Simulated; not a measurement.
Ionisation ladder of californium, from Cf XXIII to Cf XLIV. Each ion is in the ground configuration listed by NIST, and IE = E(next ion) - E(this ion). Calculated with a radial shooting solver on a logarithmic mesh with Libxc functionals: Dirac Kohn-Sham, PBE, spin-unpolarised, spherical densities, finite nucleus; open shells fill j = l - 1/2 first; Fermi nuclear charge, rms radius 5.84 fm (estimated from 0.836 A^(1/3) + 0.57 fm).

Cf XXIII: configuration [Xe] 4f14 5d8; E (hartree) -32909.3669; IE, Delta-SCF (eV) 599.13; IE, NIST (eV) 597; kind theory; error (eV) +2.1
Cf XXIV: configuration [Xe] 4f14 5d7; E (hartree) -32887.3492; IE, Delta-SCF (eV) 630.96; IE, NIST (eV) 630; kind theory; error (eV) +1.0
Cf XXV: configuration [Xe] 4f14 5d6; E (hartree) -32864.1620; IE, Delta-SCF (eV) 663.16; IE, NIST (eV) 662; kind theory; error (eV) +1.2
Cf XXVI: configuration [Xe] 4f14 5d5; E (hartree) -32839.7913; IE, Delta-SCF (eV) 695.74; IE, NIST (eV) 695; kind theory; error (eV) +0.7
Cf XXVII: configuration [Xe] 4f14 5d4; E (hartree) -32814.2234; IE, Delta-SCF (eV) 746.12; IE, NIST (eV) 744; kind theory; error (eV) +2.1
Cf XXVIII: configuration [Xe] 4f14 5d3; E (hartree) -32786.8041; IE, Delta-SCF (eV) 780.17; IE, NIST (eV) 778; kind theory; error (eV) +2.2
Cf XXIX: configuration [Xe] 4f14 5d2; E (hartree) -32758.1333; IE, Delta-SCF (eV) 814.58; IE, NIST (eV) 814; kind theory; error (eV) +0.6
Cf XXX: configuration [Xe] 4f14 5d1; E (hartree) -32728.1982; IE, Delta-SCF (eV) 849.31; IE, NIST (eV) 847; kind theory; error (eV) +2.3
Cf XXXI: configuration [Xe] 4f14; E (hartree) -32696.9865; IE, Delta-SCF (eV) 1005.7; IE, NIST (eV) 1010; kind theory; error (eV) -4.3
Cf XXXII: configuration [Kr] 4d10 4f14 5s2 5p5; E (hartree) -32660.0272; IE, Delta-SCF (eV) 1042.3; IE, NIST (eV) 1050; kind theory; error (eV) -7.7
Cf XXXIII: configuration [Kr] 4d10 4f14 5s2 5p4; E (hartree) -32621.7224; IE, Delta-SCF (eV) 1079.2; IE, NIST (eV) 1090; kind theory; error (eV) -10.8
Cf XXXIV: configuration [Kr] 4d10 4f14 5s2 5p3; E (hartree) -32582.0638; IE, Delta-SCF (eV) 1116.2; IE, NIST (eV) 1120; kind theory; error (eV) -3.8
Cf XXXV: configuration [Kr] 4d10 4f14 5s2 5p2; E (hartree) -32541.0433; IE, Delta-SCF (eV) 1266.0; IE, NIST (eV) 1250; kind theory; error (eV) +16.0
Cf XXXVI: configuration [Kr] 4d10 4f14 5s2 5p1; E (hartree) -32494.5181; IE, Delta-SCF (eV) 1307.2; IE, NIST (eV) 1300; kind theory; error (eV) +7.2
Cf XXXVII: configuration [Kr] 4d10 4f14 5s2; E (hartree) -32446.4793; IE, Delta-SCF (eV) 1428.4; IE, NIST (eV) 1420; kind theory; error (eV) +8.4
Cf XXXVIII: configuration [Kr] 4d10 4f14 5s1; E (hartree) -32393.9849; IE, Delta-SCF (eV) 1470.8; IE, NIST (eV) 1470; kind theory; error (eV) +0.8
Cf XXXIX: configuration [Kr] 4d10 4f14; E (hartree) -32339.9338; IE, Delta-SCF (eV) 1743.0; IE, NIST (eV) 1620; kind theory; error (eV) +123.0
Cf XL: configuration [Kr] 4d10 4f13; E (hartree) -32275.8790; IE, Delta-SCF (eV) 1815.2; IE, NIST (eV) 1700; kind theory; error (eV) +115.2
Cf XLI: configuration [Kr] 4d10 4f12; E (hartree) -32209.1714; IE, Delta-SCF (eV) 1888.5; IE, NIST (eV) 1790; kind theory; error (eV) +98.5
Cf XLII: configuration [Kr] 4d10 4f11; E (hartree) -32139.7719; IE, Delta-SCF (eV) 1962.8; IE, NIST (eV) 1880; kind theory; error (eV) +82.8
Cf XLIII: configuration [Kr] 4d10 4f10; E (hartree) -32067.6419; IE, Delta-SCF (eV) 2038.1; IE, NIST (eV) 1960; kind theory; error (eV) +78.1
Cf XLIV: configuration [Kr] 4d10 4f9; E (hartree) -31992.7431; IE, Delta-SCF (eV) 2114.5; IE, NIST (eV) 2050; kind theory; error (eV) +64.5

Reference values: NIST Atomic Spectra Database (exp. = measured, semi-emp. = semi-empirical, theory = theoretical value adopted there). The ionisation energy per charge of the ion left behind rises most, in proportion, at Cf XXXIX ([Kr] 4d10 4f14), from 38.705 to 44.693 eV. Spin polarisation and multiplet splitting are left out, so open shells lie too high by an amount that depends on their filling.

Beside tabulated values, note that spin-unpolarised runs miss the spin-polarisation part of the exchange energy of open shells.

Timing: 23 timed runs behind this needed 0.1 to 0.15 s of wall time each (median 0.12 s), on one thread (processor not recorded).
